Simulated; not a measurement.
Results at the PBE0-D4/def2-TZVP geometry: HOMO–LUMO gap (B3LYP/def2-TZVPP) 7.54 eV; HOMO energy (PBE/def2-TZVPP) -6.29 eV; HOMO–LUMO gap (ωB97M-V/def2-TZVPP) 12.09 eV.

Each molecule was computed in one conformer, which needn't be the lowest.

Task: Which molecule gave them?
A. `NCBO`
B. `[ZnH][C]1=C[SiH2]1`
C. `[CH3][Ge]([NH2])([OH])[F]`
D. `C=[C]([AlH2])S`

Result: C. The others give `C=[C]([AlH2])S`: 4.31, -5.52, 8.51; `[ZnH][C]1=C[SiH2]1`: 4.88, -5.53, 9.00; `NCBO`: 7.11, -5.93, 11.66.

B3LYP here is the variant with VWN-RPA as its local correlation; programs differ in this.

Wall time of a run on species here: PBE0-D4/def2-TZVP vibrational analysis, 2 min. It ran on 2 threads of Arm Neoverse V2. Shared host; development build.
